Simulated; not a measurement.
Harmonic frequencies (cm⁻¹) at PBE0-D4/def2-TZVP from the program: 34, 95, 125, 145, 173, 218, 325, 452, 500, 613, 651, 682, 754, 844, 930, 936, 942, 955, 981, 1046, 1102, 1252, 1412, 1488, 1500, 1955, 2204, 2205, 2207, 3011, 3033, 3096, 3114.

Each molecule was computed in one conformer, which needn't be the lowest.

Task: Which molecule is it?
A. `C[SiH]([AlH2])CF`
B. `C[CH]([AlH2])[SiH2]F`
C. `C[CH]([SiH3])[AlH][F]`
D. `C[SiH2][CH2][AlH][F]`

Result: C.

Wall-clock times of runs on species here: PBE0-D4/def2-TZVP vibrational analysis (4 runs), 2.7 to 3.7 min each. They ran on 4 threads of Arm Neoverse V1 or Arm Neoverse V2 (where recorded). Some shared hosts; development build.
